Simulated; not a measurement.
A set of 12 reactions (group exchange), with CCSD(T)/CBS values in kJ/mol:

```csv
reaction,ΔE
`CC[TeH]` + `CCC` → `CCC[TeH]` + `CC`,-1.7
`OC[SiH](O)[SiH3]` + `C=C(C=O)CC` → `C=C([SiH3])CC` + `O=C[SiH](O)CO`,20.2
`O[SiH2]N[SiH2][SiH3]` + `O=CCO` → `O=CC(O)[SiH3]` + `O[SiH2]N[SiH3]`,8.8
`CCC(=O)N(C)C` + `C=CC(=O)OCC` → `C=CC(=O)OCCCC` + `CN(C)C=O`,11.4
`O[Si]1([SiH3])[SiH2][SiH2]1` + `OC(O)(O)F` → `O[SiH]1[SiH2][SiH2]1` + `OC(O)(F)O[SiH3]`,-67.9
`[OH][Sn][Cl]` + `CCC` → `C[CH](C)[Sn][OH]` + HCl,177.8
`BC[SiH2]F` + `COBF` → `COB(F)[SiH2]F` + `BC`,51.5
`BC([SiH3])=S` + `CBr` → `BCBr` + `[SiH3]C=S`,24.5
`O[SiH]([SiH3])[GeH3]` + `CC=C=N` → `CC([SiH3])=C=N` + `O[SiH2][GeH3]`,-18.2
`[SiH3][SiH2][CH2][GaH2]` + `N[SiH](F)F` → `N[Si](F)(F)[SiH3]` + `[SiH3][CH2][GaH2]`,14.6
`B[SiH2][SiH2]CF` + `BN` → `BBN` + `FC[SiH2][SiH3]`,22.2
`O[Si]([SiH3])([SiH3])S` + `O=COCO` → `O=C([SiH3])OCO` + `O[SiH]([SiH3])S`,19.5
```

Program: an electronic-structure code. Geometries: PBE0-D4/def2-TZVP. ΔE: electronic, gas phase. CCSD(T)/CBS adds triple-zeta CCSD(T) − MP2 to the extrapolated MP2 energy (def2 sets, frozen cores). This one scheme is used for every species. Functionals use def2-TZVPP. B3LYP here is the variant with VWN-RPA as its local correlation; programs differ in this. Elements past krypton have def2 core potentials. For Br, Ga, Ge, Sn, Te outer-core shells are correlated without core-valence functions, which leaves a few kJ/mol of doubt a bond. Scalar relativity is left out up to krypton. Each species was taken in one conformer, which may not be the lowest. Close contacts that the SMILES don't draw, and that count in the energies: S···B 2.10 Å in `BC([SiH3])=S`; Br···B 2.32 Å in `BCBr`; F···B 1.84 Å in `B[SiH2][SiH2]CF`.

Problem. Give the mean, mean absolute and largest difference (level minus CCSD(T)/CBS, kJ/mol) for: PBE0-D4, B3LYP-D4, ωB97X-V, B2PLYP, PBE, r2SCAN, PBE0, B3LYP, HF/def2-TZVPP, CCSD/def2-TZVPP, MP2/def2-QZVPP, SCS-MP2/def2-QZVPP, MP2/CBS(def2), CCSD/CBS(def2). (Estimate.)

Solution. Computed: 
```
             level  mean  mean absolute  largest
           PBE0-D4   5.9            7.4     17.9
          B3LYP-D4   0.4            3.5      7.8
           ωB97X-V   0.3            2.9      6.9
            B2PLYP  -0.8            4.0     11.7
               PBE   6.5            9.4     22.3
            r2SCAN   4.4            5.3     13.9
              PBE0   5.5            7.6     14.9
             B3LYP  -0.2            6.3     20.8
     HF/def2-TZVPP  -5.7           12.0    -40.0
   CCSD/def2-TZVPP  -1.9            2.0     -6.7
    MP2/def2-QZVPP  -1.1            3.8    -11.3
SCS-MP2/def2-QZVPP  -3.2            4.7    -11.0
     MP2/CBS(def2)  -0.7            3.6    -10.7
    CCSD/CBS(def2)  -1.1            2.1     -7.8
```

The largest T1 diagnostic in the set is 0.020, for `BC([SiH3])=S` (customary mark 0.02).

CCSD(T)/CBS is a level of theory with its own doubt, and the functionals carry their triple-zeta basis error, so these figures describe this set and don't rank the functionals.

Wall-clock times of runs on species here (2 to 21 atoms): PBE0-D4/def2-TZVPP single point (47 runs), 0.2 to 9.5 s each on 2 to 8 threads, plus one NVIDIA H100 GPU for 4 of the runs; B3LYP-D4/def2-TZVPP single point (47 runs), 0.25 to 13 s each on 2 to 8 threads, plus one NVIDIA H100 GPU for 4 of the runs; CCSD(T)/def2-QZVPP single point (6 runs), 0.95 s to 4.8 min each on 2 to 4 threads, plus one NVIDIA H100 GPU for 2 of the runs; MP2/def2-QZVPP single point (41 runs), 4.9 to 72 s each on 2 to 8 threads, plus one NVIDIA H100 GPU for 4 of the runs; CCSD(T)/def2-TZVPP single point (47 runs), 0.25 s to 15 min each on 2 to 8 threads, plus one NVIDIA H100 GPU for 5 of the runs; PBE0-D4/def2-TZVP vibrational analysis (31 runs), 1.5 s to 4.2 min each on 2 to 8 threads. They ran on various AMD EPYC, Arm Neoverse and Intel Xeon processors (where recorded). Some hosts and some GPUs were shared, so the times are rough. The program was a development build.
